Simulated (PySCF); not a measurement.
Identify the unknown among the candidates.

All candidates are C7H5FO.

* UV, first state: lowest singlet excitation: 3.42 eV (362 nm, f = 0.000) [TDDFT CAM-B3LYP/def2-SVPD]
* Triplet: lowest triplet excitation (Tamm–Dancoff): 2.26 eV [TDA CAM-B3LYP/def2-SVPD]
* Rotational structure: rotational constants A, B, C: 3.004, 1.448, 0.977 GHz [GFN2-xTB]
* Dipole: 5.79 D [CAM-B3LYP/def2-SVPD]
* UV, strongest line: among the 8 lowest singlet transitions: S3 at 4.73 eV (262 nm, f = 0.518) [TDDFT CAM-B3LYP/def2-SVPD]
* Polarisability: 92.7 au [CAM-B3LYP/def2-SVPD]

Electronic properties: PySCF, gas phase, density fitting. Levels stand in brackets. Geometry: GFN2-xTB; no solvent, vibrations or thermal averaging.

Question: Which candidate is it?
A. `O=Cc1ccccc1F`
B. `O=Cc1ccc(F)cc1`
C. `C=C1C=CC(=O)C(F)=C1`

Answer: C. It is `C=C1C=CC(=O)C(F)=C1`. Numbering: `[CH2:1]=[C:2]1[CH:3]=[CH:4][C:5](=[O:6])[C:7]([F:8])=[CH:9]1`. Its formula, C7H5FO, gives 5 degrees of unsaturation: 1 ring and 4 π bonds in the structure found. S1 is mainly HOMO−1→LUMO (weight 0.92); the largest Löwdin shares of the orbital it empties are 0.65 on the ketone oxygen, 0.12 on the ketone carbonyl carbon, 0.08 on an alkene CH carbon and 0.08 on the vinylic C–F carbon, of the orbital it fills 0.23 on the terminal =CH2 carbon, 0.16 on the ketone oxygen, 0.12 on the ketone carbonyl carbon and 0.09 on an alkene CH carbon. The optimised geometry has point group Cs and is an asymmetric top.

The others, at the same levels:
- `O=Cc1ccc(F)cc1` fails: its computed lowest singlet excitation is 3.93 eV (315 nm, f = 0.000) (against 3.42 eV), lowest triplet excitation (Tamm–Dancoff) is 3.41 eV (against 2.26 eV) and strongest line among the 8 lowest singlet transitions is S6 at 6.87 eV (181 nm, f = 0.468) (against S3 at 4.73 eV).
- `O=Cc1ccccc1F` fails: its computed lowest singlet excitation is 3.81 eV (326 nm, f = 0.000) (against 3.42 eV), lowest triplet excitation (Tamm–Dancoff) is 3.28 eV (against 2.26 eV) and strongest line among the 8 lowest singlet transitions is S6 at 6.83 eV (181 nm, f = 0.441) (against S3 at 4.73 eV).

Each candidate is one conformer, not necessarily the lowest. Dipoles, sizes and rotational constants follow the conformer. The torsions of the flexible species, by atom-mapped SMILES:
- `[O:1]=[CH:2][c:3]1[cH:4][cH:5][c:6]([F:7])[cH:8][cH:9]1`: O1–C2–C3–C4 0°
- `[O:1]=[CH:2][c:3]1[cH:4][cH:5][cH:6][cH:7][c:8]1[F:9]`: O1–C2–C3–C4 0°

Time and hardware: 3 timed runs behind this (TDDFT CAM-B3LYP/def2-SVPD; inputs of 14 atoms) took 44 to 62 s of wall time each, on one thread (processor not recorded).
